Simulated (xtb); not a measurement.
xtb input (GFN2-xTB):

```bash
xtb mol.xyz --gfn 2 --sp --chrg 1 --uhf 1
```
mol.xyz:
```
2

Mg    -0.00000000    -0.00000000    -0.73136473
O      0.00000000     0.00000000     1.09704709
```

Output:

```
           -------------------------------------------------
          |                Calculation Setup                |
           -------------------------------------------------

           -------------------------------------------------
          |                 G F N 2 - x T B                 |
           -------------------------------------------------

        Reference                      10.1021/acs.jctc.8b01176
      * Hamiltonian:
        H0-scaling (s, p, d)           1.850000    2.230000    2.230000
        zeta-weighting                 0.500000
      * Dispersion:
        s8                             2.700000
        a1                             0.520000
        a2                             5.000000
        s9                             5.000000
      * Repulsion:
        kExp                           1.500000    1.000000
        rExp                           1.000000
      * Coulomb:
        alpha                          2.000000
        third order                    shell-resolved
        anisotropic                    true
        a3                             3.000000
        a5                             4.000000
        cn-shift                       1.200000
        cn-exp                         4.000000
        max-rad                        5.000000

          ...................................................
          :                      SETUP                      :
          :.................................................:
          :  # basis functions                  14          :
          :  # atomic orbitals                  13          :
          :  # shells                            5          :
          :  # electrons                         7          :
          :  max. iterations                   250          :
          :  Hamiltonian                  GFN2-xTB          :
          :  restarted?                      false          :
          :  GBSA solvation                  false          :
          :  PC potential                    false          :
          :  electronic temp.          300.0000000     K    :
          :  accuracy                    1.0000000          :
          :  -> integral cutoff          0.2500000E+02      :
          :  -> integral neglect         0.1000000E-07      :
          :  -> SCF convergence          0.1000000E-05 Eh   :
          :  -> wf. convergence          0.1000000E-03 e    :
          :  Broyden damping             0.4000000          :
          :  net charge                          1          :
          :  unpaired electrons                  1          :
          ...................................................

 iter      E             dE          RMSdq      gap      omega  full diag
   1     -1.3085904 -0.130859E+01  0.268E+01    1.85       0.0  T
   2     -3.2484131 -0.193982E+01  0.167E+01   16.70       1.0  T
   3     -3.4765442 -0.228131E+00  0.140E+01    7.57       1.0  T
   4     -3.4863797 -0.983547E-02  0.140E+01    7.37       1.0  T
   5     -3.4616387  0.247410E-01  0.126E+01    8.12       1.0  T
   6     -3.6860858 -0.224447E+00  0.112E+01    4.38       1.0  T
   7     -3.2584593  0.427627E+00  0.316E+01    0.43       1.0  T
   8     -3.1296931  0.128766E+00  0.338E+01    0.38       1.0  T
   9     -3.1282845  0.140863E-02  0.335E+01    0.40       1.0  T
  10     -3.1191702  0.911433E-02  0.335E+01    0.39       1.0  T
  11     -3.2137060 -0.945358E-01  0.318E+01    0.39       1.0  T
  12     -3.3385586 -0.124853E+00  0.283E+01    0.50       1.0  T
  13     -3.7830543 -0.444496E+00  0.797E+00    3.75       1.0  T
  14     -3.8907997 -0.107745E+00  0.101E+01    1.69       1.0  T
  15     -3.8979729 -0.717326E-02  0.554E+00    2.64       1.0  T
  16     -3.9227814 -0.248084E-01  0.420E+00    2.18       1.0  T
  17     -3.9225489  0.232493E-03  0.171E+00    2.16       1.0  T
  18     -3.9230770 -0.528116E-03  0.616E-01    2.21       1.0  T
  19     -3.9229798  0.972044E-04  0.537E-01    2.20       1.0  T
  20     -3.9232424 -0.262668E-03  0.408E-01    2.22       1.0  T
  21     -3.9231294  0.113021E-03  0.305E-01    2.18       1.0  T
  22     -3.9233444 -0.214996E-03  0.166E-01    2.22       1.0  T
  23     -3.9232897  0.546970E-04  0.138E-01    2.19       1.0  T
  24     -3.9233532 -0.634966E-04  0.625E-02    2.21       1.1  T
  25     -3.9233402  0.129995E-04  0.666E-02    2.20       1.1  T
  26     -3.9233540 -0.137497E-04  0.190E-02    2.21       3.7  T
  27     -3.9233536  0.375681E-06  0.162E-02    2.21       4.4  T
  28     -3.9233543 -0.668369E-06  0.363E-03    2.21      19.5  T
  29     -3.9233543 -0.220394E-07  0.916E-04    2.21      77.2  T
  30     -3.9233543  0.213596E-09  0.383E-04    2.21     184.8  T

   *** convergence criteria satisfied after 30 iterations ***

         #    Occupation            Energy/Eh            Energy/eV
      -------------------------------------------------------------
         1        2.0000           -1.0075992             -27.4182
         2        2.0000           -0.8589397             -23.3729
         3        1.5000           -0.8318375             -22.6355
         4        1.5000           -0.8318375             -22.6355 (HOMO)
         5                         -0.7506900             -20.4273 (LUMO)
         6                         -0.4649940             -12.6531
         7                         -0.4649940             -12.6531
         8                         -0.4181043             -11.3772
         9                         -0.3049493              -8.2981
       ...                                ...                  ...
        13                          0.0840915               2.2882
      -------------------------------------------------------------
                  HL-Gap            0.0811475 Eh            2.2081 eV
             Fermi-level           -0.8115506 Eh          -22.0834 eV

 SCC (total)                   0 d,  0 h,  0 min,  0.003 sec
 SCC setup                      ...        0 min,  0.000 sec (  2.636%)
 Dispersion                     ...        0 min,  0.000 sec (  0.947%)
 classical contributions        ...        0 min,  0.000 sec (  0.571%)
 integral evaluation            ...        0 min,  0.000 sec (  9.740%)
 iterations                     ...        0 min,  0.002 sec ( 74.849%)
 molecular gradient             ...        0 min,  0.000 sec (  8.910%)
 printout                       ...        0 min,  0.000 sec (  1.989%)

         :::::::::::::::::::::::::::::::::::::::::::::::::::::
         ::                     SUMMARY                     ::
         :::::::::::::::::::::::::::::::::::::::::::::::::::::
         :: total energy              -3.919820888646 Eh    ::
         :: gradient norm              0.020835147643 Eh/a0 ::
         :: HOMO-LUMO gap              2.208136758606 eV    ::
         ::.................................................::
         :: SCC energy                -3.923354286352 Eh    ::
         :: -> isotropic ES            0.229392767069 Eh    ::
         :: -> anisotropic ES         -0.004052809477 Eh    ::
         :: -> anisotropic XC         -0.001991089499 Eh    ::
         :: -> dispersion             -0.000360367971 Eh    ::
         :: repulsion energy           0.003533397706 Eh    ::
         :: add. restraining           0.000000000000 Eh    ::
         :: total charge               0.999999999999 e     ::
         :::::::::::::::::::::::::::::::::::::::::::::::::::::

           -------------------------------------------------
          |                Property Printout                |
           -------------------------------------------------

    * Orbital Energies and Occupations

         #    Occupation            Energy/Eh            Energy/eV
      -------------------------------------------------------------
Note: The following floating-point exceptions are signalling: IEEE_UNDERFLOW_FLAG IEEE_DENORMAL
normal termination of xtb
         1        2.0000           -1.0075992             -27.4182
         2        2.0000           -0.8589397             -23.3729
         3        1.5000           -0.8318375             -22.6355
         4        1.5000           -0.8318375             -22.6355 (HOMO)
         5                         -0.7506900             -20.4273 (LUMO)
         6                         -0.4649940             -12.6531
         7                         -0.4649940             -12.6531
         8                         -0.4181043             -11.3772
         9                         -0.3049493              -8.2981
        10                         -0.3049493              -8.2981
        11                         -0.2504720              -6.8157
        12                         -0.2504720              -6.8157
        13                          0.0840915               2.2882
      -------------------------------------------------------------
                  HL-Gap            0.0811475 Eh            2.2081 eV
             Fermi-level           -0.8115506 Eh          -22.0834 eV

     #   Z          covCN         q      C6AA      α(0)
     1  12 Mg       0.699     0.816   329.228    54.945
     2   8 O        0.699     0.184    12.898     4.812

 Mol. C6AA /au·bohr⁶  :        437.942385
 Mol. C8AA /au·bohr⁸  :      33809.478612
 Mol. α(0) /au        :         59.756565

Wiberg/Mayer (AO) data.
largest (>0.10) Wiberg bond orders for each atom

 ---------------------------------------------------------------------------
     #   Z sym  total        # sym  WBO       # sym  WBO       # sym  WBO
 ---------------------------------------------------------------------------
     1  12 Mg   1.581 --     2 O    1.581
     2   8 O    1.581 --     1 Mg   1.581
 ---------------------------------------------------------------------------

Topologies differ in total number of bonds
Writing topology from bond orders to xtbtopo.mol

molecular dipole:
                 x           y           z       tot (Debye)
 q only:        0.000       0.000      -0.746
   full:       -0.000      -0.000      -1.860       4.728
molecular quadrupole (traceless):
                xx          xy          yy          xz          yz          zz
 q only:       -1.175       0.000      -1.175       0.000       0.000       2.350
  q+dip:       -2.368       0.000      -2.368       0.000      -0.000       4.737
   full:       -0.952       0.000      -0.952       0.000      -0.000       1.904

           -------------------------------------------------
          | TOTAL ENERGY               -3.919820888646 Eh   |
          | GRADIENT NORM               0.020835147643 Eh/α |
          | HOMO-LUMO GAP               2.208136758606 eV   |
           -------------------------------------------------

------------------------------------------------------------------------
------------------------------------------------------------------------
 total:
 SCF:
```
